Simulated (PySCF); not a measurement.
Several molecules and their computed UV-vis stick spectra, shuffled. Theory: PySCF, TDDFT PBE0/def2-SVPD, vertical, gas phase, core orbitals frozen in the response. Geometries: GFN2-xTB; one conformer of each isolated species. Triplets are in the Tamm–Dancoff approximation.

A. `CC1=CC[Si@]1(C)O`
B. `C=CC[Si@@H](Cl)/N=C/C#N`
C. `C[C@@H](F)C[S@](C)=O`
D. `C=N[Si@H](C)CC`
E. `[SiH3]Oc1cnsn1`

Lowest singlet levels (six at most, fewer where fewer were computed) with oscillator strengths:

1. 6.01 eV (f 0.002); 6.23 eV (f 0.028); 6.52 eV (f 0.011); 6.65 eV (f 0.062); 6.74 eV (f 0.014); 7.16 eV (f 0.000); T1 4.23 eV
2. 4.00 eV (f 0.000); 6.31 eV (f 0.080); 6.47 eV (f 0.027); 6.84 eV (f 0.019); 6.87 eV (f 0.032); 6.99 eV (f 0.097); T1 3.35 eV
3. 5.20 eV (f 0.149); 5.21 eV (f 0.000); 5.82 eV (f 0.000); 6.30 eV (f 0.000); 6.45 eV (f 0.003); 6.73 eV (f 0.020); T1 3.61 eV
4. 3.50 eV (f 0.000); 3.99 eV (f 0.024); 5.58 eV (f 0.026); 5.72 eV (f 0.010); 5.93 eV (f 0.061); 6.29 eV (f 0.409); T1 2.88 eV
5. 5.95 eV (f 0.007); 6.05 eV (f 0.061); 6.38 eV (f 0.045); 6.73 eV (f 0.039); 6.96 eV (f 0.001); 7.20 eV (f 0.003); T1 5.18 eV

Task: Which spectrum belongs to which structure?

Result: 1 = A, 2 = D, 3 = E, 4 = B, 5 = C.
- A: S1 at 6.01 eV, HOMO-1→LUMO (82%), HOMO-1→LUMO+1 (9%); Löwdin shares by element: HOMO carbon 81% or more (atoms not listed hold the other 19%); LUMO carbon 41% or more, oxygen 15%, silicon 14% (atoms not listed hold the other 30%); HOMO -7.07 and LUMO 0.04 eV.
- B: S1 at 3.50 eV, HOMO-1→LUMO (96%); Löwdin shares by element: HOMO carbon 75% or more, silicon 6% (atoms not listed hold the other 19%); LUMO nitrogen 46%, carbon 41% or more; HOMO -7.62 and LUMO -2.80 eV.
- C: S1 at 5.95 eV, HOMO→LUMO+1 (56%), HOMO→LUMO+2 (31%); Löwdin shares by element: HOMO oxygen 48%, sulfur 31%, carbon 15% or more; LUMO sulfur 43%, carbon 16% or more, hydrogen 7% or more (atoms not listed hold the other 34%); HOMO -6.88 and LUMO 0.46 eV.
- D: S1 at 4.00 eV, HOMO→LUMO (99%); Löwdin shares by element: HOMO nitrogen 56%, carbon 16% or more, silicon 9%, hydrogen 6% or more; LUMO carbon 41% or more, nitrogen 34%, hydrogen 13% or more; HOMO -6.84 and LUMO -0.75 eV.
- E: S1 at 5.20 eV, HOMO→LUMO (95%); Löwdin shares by element: HOMO sulfur 36%, carbon 27%, oxygen 16% (atoms not listed hold the other 21%); LUMO nitrogen 46%, sulfur 23%, carbon 15% or more (atoms not listed hold the other 16%); HOMO -7.39 and LUMO -1.52 eV; point group Cs, 3 of its 6 listed states under f = 0.0005.
A and C have S1 within 0.06 eV of each other; their strongest listed levels stand at 6.65 eV (f 0.062) and 6.05 eV (f 0.061).

Run times: 5 timed runs behind this (TDDFT PBE0/def2-SVPD; inputs of 11 to 17 atoms) needed 22 to 96 s of wall time each (median 73 s), on one thread of Arm Neoverse N1 or Arm Neoverse V2 (where recorded). Some hosts were shared, so the times are rough.
